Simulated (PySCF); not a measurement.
Input for PySCF:
```python
from pyscf import gto, scf, solvent

mol = gto.Mole()
mol.atom = '''
    O     0.253309    0.185265    1.342228
    C     0.029683    0.074760    0.137911
    C    -0.050627    1.204155   -0.721500
    C    -0.176417   -1.273658   -0.516814
    H    -0.094675   -2.061920    0.225998
    H    -0.246583    1.097264   -1.773129
    H     0.086963    2.191279   -0.316161
    H     0.572085   -1.426964   -1.291670
    H    -1.160096   -1.313318   -0.980454
'''
mol.basis = '6-31g*'
mol.charge = 0
mol.spin = 1
mol.verbose = 3
mol.build()

mf = scf.UHF(mol)
mf = mf.PCM()
mf.with_solvent.method = 'SS(V)PE'
mf.with_solvent.eps = 46.826
mf.kernel()
```

### Question
Estimate the total energy that HF/6-31G*, SS(V)PE(dimethylsulfoxide) (PySCF) returns for this input.

### Answer
-191.349452 Ha

### Question
What Mulliken (on the basis functions themselves) charges in atom order does HF/6-31G*, SS(V)PE(dimethylsulfoxide) give?

### Answer
O1 -0.57, C2 0.50, C3 -0.41, C4 -0.59, H5 0.20, H6 0.23, H7 0.23, H8 0.21, H9 0.21

### Question
What number of basis functions does HF/6-31G*, SS(V)PE(dimethylsulfoxide) give?

### Answer
66

### Question
Give the dipole moment at the level HF/6-31G*, SS(V)PE(dimethylsulfoxide).

### Answer
3.86 D

### Question
Give the <S^2> at the level HF/6-31G*, SS(V)PE(dimethylsulfoxide).

### Answer
0.862

These values belong to the state on which the SCF converged, which isn't shown to be the lowest.
